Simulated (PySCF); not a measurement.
C₃H₉ClGe, charge +1, doublet, at a GFN2-xTB geometry (a state made from the parent by changing its charge; the spin is typed, not shown lowest).

Here is a job for PySCF.
```python
from pyscf import gto, scf, dft

mol = gto.M(
    atom='''
C    -0.79832836    1.63350543   -1.14258380
Ge   -0.07027058    0.02770126   -0.23231321
C     1.63686824   -0.80349619   -1.04529117
C    -1.24063450   -1.67354742   -0.27864399
Cl    0.35549585    0.40607379    1.79514818
H    -1.01299556    1.42270273   -2.18754246
H    -1.71450687    1.95290625   -0.64724483
H    -0.07725723    2.44795046   -1.08345391
H     1.96700529   -1.62399928   -0.41633254
H     1.40104496   -1.13936210   -2.04979491
H     2.36268877    0.00504959   -1.05426793
H    -1.35645007   -1.97312739   -1.31512114
H    -2.18838683   -1.37102865    0.15826585
H    -0.76334571   -2.44955723    0.31110930
''',
    basis='6-31g',
    charge=1,
    spin=1,
    verbose=4,
)

mf = dft.UKS(mol)
mf.xc = 'm062x'
mf.kernel()
```

### Question
What does this run give for the Mulliken (on the basis functions themselves) charges in atom order, <S^2>, HOMO energy?

### Answer

```yaml
Mulliken (on the basis functions themselves) charges in atom order: C1 -0.78, Ge2 0.87, C3 -0.70, C4 -0.70, Cl5 -0.09, H6 0.24, H7 0.26, H8 0.26, H9 0.28, H10 0.27, H11 0.28, H12 0.27, H13 0.28, H14 0.28
"<S^2>": 0.760
HOMO energy: -14.66 eV
```

These values belong to the state on which the SCF converged, which isn't shown to be the lowest.

### Question
Roughly what does it cost on one core?

### Answer
about 30 core-seconds (a rough figure).
